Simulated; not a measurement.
Molecular dynamics of FGe$_{2}$H$_{5}$

Input:

```yaml
crystal:
  periodic: [false, false, false]
  atoms:
    - { symbol: Ge, position_ang: [-0.344927, 0.165635, 0.234932] }
    - { symbol: Ge, position_ang: [1.176676, -0.047223, 2.227262] }
    - { symbol: H, position_ang: [0.233244, -0.541694, 3.353299] }
    - { symbol: H, position_ang: [2.363818, -1.026265, 2.149533] }
    - { symbol: H, position_ang: [1.606702, 1.407704, 2.476344] }
    - { symbol: H, position_ang: [1.403508, 0.137683, 0.2954] }
    - { symbol: H, position_ang: [0.033124, 1.178978, -0.889763] }
    - { symbol: F, position_ang: [-0.535946, -1.380916, -0.604507] }
basis:
  gaussian: { orbitals: def2-SVP }
hamiltonian:
  xc: b3lyp
md:
  timestep: 0.5
  n_steps: 200
  ensemble: nve
  temperature: 300.0
  initial_velocities: maxwell_boltzmann
  seed: 8445
```

Launched with:

```bash
$ dft run input.yaml --threads 2 --pin off --max-ram 3072MiB --backend cpu --events-out ev --progress --plain --runs-dir out
```

It starts at the highest image of a converged band, a first-order saddle point between two minima.

Output, in part (one step line in 3, the closing report, with atoms numbered from 0):

```
md step     0: t =     0.00 fs  T =   300.0 K  F+E_penalty+E_count = -115819.86395630 eV  E_kin = 0.232668 eV  conserved = -115819.63128830 eV  (25 SCF iters)
md step     3: t =     1.50 fs  T =   286.2 K  F+E_penalty+E_count = -115819.85321132 eV  E_kin = 0.221961 eV  conserved = -115819.63125023 eV  (26 SCF iters)
md step     6: t =     3.00 fs  T =   250.9 K  F+E_penalty+E_count = -115819.82575598 eV  E_kin = 0.194578 eV  conserved = -115819.63117828 eV  (26 SCF iters)
md step     9: t =     4.50 fs  T =   206.1 K  F+E_penalty+E_count = -115819.79095562 eV  E_kin = 0.159826 eV  conserved = -115819.63112995 eV  (26 SCF iters)
md step    12: t =     6.00 fs  T =   160.4 K  F+E_penalty+E_count = -115819.75550418 eV  E_kin = 0.124389 eV  conserved = -115819.63111518 eV  (23 SCF iters)
md step    15: t =     7.50 fs  T =   117.1 K  F+E_penalty+E_count = -115819.72195176 eV  E_kin = 0.090856 eV  conserved = -115819.63109590 eV  (24 SCF iters)
md step    18: t =     9.00 fs  T =    80.2 K  F+E_penalty+E_count = -115819.69326867 eV  E_kin = 0.062218 eV  conserved = -115819.63105062 eV  (24 SCF iters)
md step    21: t =    10.50 fs  T =    57.5 K  F+E_penalty+E_count = -115819.67559435 eV  E_kin = 0.044591 eV  conserved = -115819.63100353 eV  (25 SCF iters)
md step    24: t =    12.00 fs  T =    57.0 K  F+E_penalty+E_count = -115819.67522035 eV  E_kin = 0.044227 eV  conserved = -115819.63099331 eV  (25 SCF iters)
md step    27: t =    13.50 fs  T =    80.5 K  F+E_penalty+E_count = -115819.69348599 eV  E_kin = 0.062454 eV  conserved = -115819.63103222 eV  (24 SCF iters)
md step    30: t =    15.00 fs  T =   121.3 K  F+E_penalty+E_count = -115819.72520256 eV  E_kin = 0.094112 eV  conserved = -115819.63109078 eV  (24 SCF iters)
md step    33: t =    16.50 fs  T =   169.4 K  F+E_penalty+E_count = -115819.76254384 eV  E_kin = 0.131415 eV  conserved = -115819.63112863 eV  (26 SCF iters)
md step    36: t =    18.00 fs  T =   218.2 K  F+E_penalty+E_count = -115819.80039610 eV  E_kin = 0.169252 eV  conserved = -115819.63114375 eV  (26 SCF iters)
md step    39: t =    19.50 fs  T =   265.0 K  F+E_penalty+E_count = -115819.83667732 eV  E_kin = 0.205498 eV  conserved = -115819.63117889 eV  (26 SCF iters)
md step    42: t =    21.00 fs  T =   304.3 K  F+E_penalty+E_count = -115819.86725907 eV  E_kin = 0.236006 eV  conserved = -115819.63125301 eV  (26 SCF iters)
md step    45: t =    22.50 fs  T =   326.0 K  F+E_penalty+E_count = -115819.88413479 eV  E_kin = 0.252829 eV  conserved = -115819.63130614 eV  (26 SCF iters)
md step    48: t =    24.00 fs  T =   325.0 K  F+E_penalty+E_count = -115819.88331464 eV  E_kin = 0.252067 eV  conserved = -115819.63124760 eV  (26 SCF iters)
md step    51: t =    25.50 fs  T =   315.4 K  F+E_penalty+E_count = -115819.87569738 eV  E_kin = 0.244618 eV  conserved = -115819.63107891 eV  (26 SCF iters)
md step    54: t =    27.00 fs  T =   327.6 K  F+E_penalty+E_count = -115819.88507286 eV  E_kin = 0.254109 eV  conserved = -115819.63096400 eV  (26 SCF iters)
md step    57: t =    28.50 fs  T =   380.9 K  F+E_penalty+E_count = -115819.92647237 eV  E_kin = 0.295411 eV  conserved = -115819.63106161 eV  (26 SCF iters)
md step    60: t =    30.00 fs  T =   458.6 K  F+E_penalty+E_count = -115819.98697153 eV  E_kin = 0.355689 eV  conserved = -115819.63128288 eV  (26 SCF iters)
md step    63: t =    31.50 fs  T =   523.0 K  F+E_penalty+E_count = -115820.03703099 eV  E_kin = 0.405620 eV  conserved = -115819.63141079 eV  (26 SCF iters)
md step    66: t =    33.00 fs  T =   550.5 K  F+E_penalty+E_count = -115820.05828415 eV  E_kin = 0.426916 eV  conserved = -115819.63136840 eV  (26 SCF iters)
md step    69: t =    34.50 fs  T =   546.0 K  F+E_penalty+E_count = -115820.05467216 eV  E_kin = 0.423429 eV  conserved = -115819.63124285 eV  (26 SCF iters)
md step    72: t =    36.00 fs  T =   530.6 K  F+E_penalty+E_count = -115820.04263871 eV  E_kin = 0.411502 eV  conserved = -115819.63113659 eV  (25 SCF iters)
md step    75: t =    37.50 fs  T =   523.8 K  F+E_penalty+E_count = -115820.03729926 eV  E_kin = 0.406212 eV  conserved = -115819.63108680 eV  (25 SCF iters)
md step    78: t =    39.00 fs  T =   535.7 K  F+E_penalty+E_count = -115820.04658728 eV  E_kin = 0.415495 eV  conserved = -115819.63109256 eV  (25 SCF iters)
md step    81: t =    40.50 fs  T =   566.0 K  F+E_penalty+E_count = -115820.07016827 eV  E_kin = 0.438972 eV  conserved = -115819.63119585 eV  (25 SCF iters)
md step    84: t =    42.00 fs  T =   597.5 K  F+E_penalty+E_count = -115820.09478698 eV  E_kin = 0.463369 eV  conserved = -115819.63141753 eV  (25 SCF iters)
md step    87: t =    43.50 fs  T =   597.9 K  F+E_penalty+E_count = -115820.09521099 eV  E_kin = 0.463685 eV  conserved = -115819.63152614 eV  (25 SCF iters)
md step    90: t =    45.00 fs  T =   560.9 K  F+E_penalty+E_count = -115820.06616983 eV  E_kin = 0.435006 eV  conserved = -115819.63116379 eV  (25 SCF iters)
md step    93: t =    46.50 fs  T =   550.0 K  F+E_penalty+E_count = -115820.05736720 eV  E_kin = 0.426566 eV  conserved = -115819.63080098 eV  (26 SCF iters)
md step    96: t =    48.00 fs  T =   618.7 K  F+E_penalty+E_count = -115820.11097773 eV  E_kin = 0.479809 eV  conserved = -115819.63116826 eV  (26 SCF iters)
md step    99: t =    49.50 fs  T =   710.9 K  F+E_penalty+E_count = -115820.18294223 eV  E_kin = 0.551354 eV  conserved = -115819.63158777 eV  (26 SCF iters)
md step   102: t =    51.00 fs  T =   755.0 K  F+E_penalty+E_count = -115820.21707225 eV  E_kin = 0.585569 eV  conserved = -115819.63150288 eV  (26 SCF iters)
md step   105: t =    52.50 fs  T =   755.8 K  F+E_penalty+E_count = -115820.21741541 eV  E_kin = 0.586186 eV  conserved = -115819.63122974 eV  (26 SCF iters)
md step   108: t =    54.00 fs  T =   756.6 K  F+E_penalty+E_count = -115820.21787000 eV  E_kin = 0.586809 eV  conserved = -115819.63106062 eV  (25 SCF iters)
md step   111: t =    55.50 fs  T =   787.3 K  F+E_penalty+E_count = -115820.24164182 eV  E_kin = 0.610572 eV  conserved = -115819.63107011 eV  (26 SCF iters)
md step   114: t =    57.00 fs  T =   845.9 K  F+E_penalty+E_count = -115820.28729555 eV  E_kin = 0.656027 eV  conserved = -115819.63126816 eV  (25 SCF iters)
md step   117: t =    58.50 fs  T =   897.5 K  F+E_penalty+E_count = -115820.32767290 eV  E_kin = 0.696101 eV  conserved = -115819.63157184 eV  (26 SCF iters)
md step   120: t =    60.00 fs  T =   894.7 K  F+E_penalty+E_count = -115820.32551713 eV  E_kin = 0.693883 eV  conserved = -115819.63163403 eV  (26 SCF iters)
md step   123: t =    61.50 fs  T =   836.9 K  F+E_penalty+E_count = -115820.28019272 eV  E_kin = 0.649042 eV  conserved = -115819.63115035 eV  (25 SCF iters)
md step   126: t =    63.00 fs  T =   805.3 K  F+E_penalty+E_count = -115820.25536506 eV  E_kin = 0.624578 eV  conserved = -115819.63078747 eV  (26 SCF iters)
md step   129: t =    64.50 fs  T =   855.5 K  F+E_penalty+E_count = -115820.29470331 eV  E_kin = 0.663524 eV  conserved = -115819.63117953 eV  (26 SCF iters)
md step   132: t =    66.00 fs  T =   928.6 K  F+E_penalty+E_count = -115820.35175524 eV  E_kin = 0.720209 eV  conserved = -115819.63154662 eV  (26 SCF iters)
md step   135: t =    67.50 fs  T =   959.3 K  F+E_penalty+E_count = -115820.37542278 eV  E_kin = 0.743971 eV  conserved = -115819.63145173 eV  (26 SCF iters)
md step   138: t =    69.00 fs  T =   954.0 K  F+E_penalty+E_count = -115820.37110248 eV  E_kin = 0.739896 eV  conserved = -115819.63120643 eV  (26 SCF iters)
md step   141: t =    70.50 fs  T =   952.5 K  F+E_penalty+E_count = -115820.36977392 eV  E_kin = 0.738731 eV  conserved = -115819.63104336 eV  (26 SCF iters)
md step   144: t =    72.00 fs  T =   983.9 K  F+E_penalty+E_count = -115820.39411560 eV  E_kin = 0.763075 eV  conserved = -115819.63104040 eV  (26 SCF iters)
md step   147: t =    73.50 fs  T =  1048.5 K  F+E_penalty+E_count = -115820.44444493 eV  E_kin = 0.813206 eV  conserved = -115819.63123909 eV  (26 SCF iters)
md step   150: t =    75.00 fs  T =  1111.5 K  F+E_penalty+E_count = -115820.49359255 eV  E_kin = 0.862018 eV  conserved = -115819.63157419 eV  (26 SCF iters)
md step   153: t =    76.50 fs  T =  1119.1 K  F+E_penalty+E_count = -115820.49959431 eV  E_kin = 0.867891 eV  conserved = -115819.63170295 eV  (26 SCF iters)
md step   156: t =    78.00 fs  T =  1059.3 K  F+E_penalty+E_count = -115820.45280018 eV  E_kin = 0.821544 eV  conserved = -115819.63125657 eV  (26 SCF iters)
md step   159: t =    79.50 fs  T =  1007.6 K  F+E_penalty+E_count = -115820.41227522 eV  E_kin = 0.781443 eV  conserved = -115819.63083219 eV  (26 SCF iters)
md step   162: t =    81.00 fs  T =  1027.5 K  F+E_penalty+E_count = -115820.42810714 eV  E_kin = 0.796907 eV  conserved = -115819.63120022 eV  (26 SCF iters)
md step   165: t =    82.50 fs  T =  1064.3 K  F+E_penalty+E_count = -115820.45701349 eV  E_kin = 0.825411 eV  conserved = -115819.63160264 eV  (26 SCF iters)
md step   168: t =    84.00 fs  T =  1049.4 K  F+E_penalty+E_count = -115820.44534159 eV  E_kin = 0.813874 eV  conserved = -115819.63146799 eV  (26 SCF iters)
md step   171: t =    85.50 fs  T =   997.3 K  F+E_penalty+E_count = -115820.40456632 eV  E_kin = 0.773435 eV  conserved = -115819.63113182 eV  (26 SCF iters)
md step   174: t =    87.00 fs  T =   963.3 K  F+E_penalty+E_count = -115820.37804879 eV  E_kin = 0.747128 eV  conserved = -115819.63092123 eV  (25 SCF iters)
md step   177: t =    88.50 fs  T =   985.2 K  F+E_penalty+E_count = -115820.39501170 eV  E_kin = 0.764057 eV  conserved = -115819.63095462 eV  (25 SCF iters)
md step   180: t =    90.00 fs  T =  1056.4 K  F+E_penalty+E_count = -115820.45056067 eV  E_kin = 0.819309 eV  conserved = -115819.63125185 eV  (25 SCF iters)
md step   183: t =    91.50 fs  T =  1125.1 K  F+E_penalty+E_count = -115820.50424237 eV  E_kin = 0.872591 eV  conserved = -115819.63165153 eV  (25 SCF iters)
md step   186: t =    93.00 fs  T =  1128.2 K  F+E_penalty+E_count = -115820.50669905 eV  E_kin = 0.875023 eV  conserved = -115819.63167608 eV  (26 SCF iters)
md step   189: t =    94.50 fs  T =  1070.8 K  F+E_penalty+E_count = -115820.46154434 eV  E_kin = 0.830442 eV  conserved = -115819.63110190 eV  (26 SCF iters)
md step   192: t =    96.00 fs  T =  1043.6 K  F+E_penalty+E_count = -115820.44027528 eV  E_kin = 0.809383 eV  conserved = -115819.63089212 eV  (26 SCF iters)
md step   195: t =    97.50 fs  T =  1078.5 K  F+E_penalty+E_count = -115820.46784084 eV  E_kin = 0.836426 eV  conserved = -115819.63141472 eV  (26 SCF iters)
md step   198: t =    99.00 fs  T =  1097.0 K  F+E_penalty+E_count = -115820.48241430 eV  E_kin = 0.850786 eV  conserved = -115819.63162878 eV  (26 SCF iters)
md step   200: t =   100.00 fs  T =  1075.5 K  F+E_penalty+E_count = -115820.46558434 eV  E_kin = 0.834116 eV  conserved = -115819.63146878 eV  (25 SCF iters)
Total energy: -115820.46585171 eV, -4256.3236141189 hartree
Atom 0 at    -0.687389     0.292770    -0.190005 Å, force     0.079989    -0.117010    -0.278760 eV/Å
Atom 1 at     1.494162    -0.142254     2.596897 Å, force     0.235425    -0.317474    -0.299653 eV/Å
Atom 2 at     1.257121    -1.427313     3.418344 Å, force    -0.500688     0.039674    -0.228980 eV/Å
Atom 3 at     2.996631     0.016502     2.830119 Å, force     0.236996     0.478355    -0.083497 eV/Å
Atom 4 at     0.619902     1.055802     2.997362 Å, force     0.108296    -0.035235     0.175112 eV/Å
Atom 5 at     1.292677    -0.325597     1.037061 Å, force     0.036005    -0.056788     0.519201 eV/Å
Atom 6 at     0.230217     0.681035    -1.476778 Å, force    -0.002817     0.137542     0.170146 eV/Å
Atom 7 at    -0.480585    -1.442316    -0.468499 Å, force    -0.193207    -0.129063     0.026431 eV/Å
Dipole moment:     0.038088     0.350432     0.310867 e Å
```

The run went to its last step. The conserved energy stayed within 0.063 meV per atom of its start (net change -0.023 meV per atom), so the integration is sound. The kinetic energy rose, since the run started high on the potential surface and went downhill. It ends in pieces (FGeH + GeH4), so much of that is their flight and rotation, not heat. A run of 0.1 ps of so small a system gives no equilibrium averages. The orbitals stay closed-shell, which can raise the energy where a bond breaks towards radicals; this wasn't checked here.

Between its relaxed ends the band would form Ge2–H6 and break Ge1–Ge2, Ge1–H6. These pairs go: Ge2–H6 1.95 → 1.58 Å, Ge1–Ge2 2.52 → 3.57 Å, Ge1–H6 1.75 → 2.41 Å. In the last frame they stand as after the step (other bonds may differ from the relaxed reactants and products). It ends as FGeH + GeH4. Pairs count as bonded within 1.25 times the sum of covalent radii (0.12 Å more for H–H).

Last frame:

```xyz
8
Properties=species:S:1:pos:R:3
Ge -0.687 0.293 -0.190
Ge 1.494 -0.142 2.597
H 1.257 -1.427 3.418
H 2.997 0.017 2.830
H 0.620 1.056 2.997
H 1.293 -0.326 1.037
H 0.230 0.681 -1.477
F -0.481 -1.442 -0.469
```

Time of the run: 7.5 min on 2 threads of Arm Neoverse V2, with other jobs on the host, peak memory 0.24 GiB.
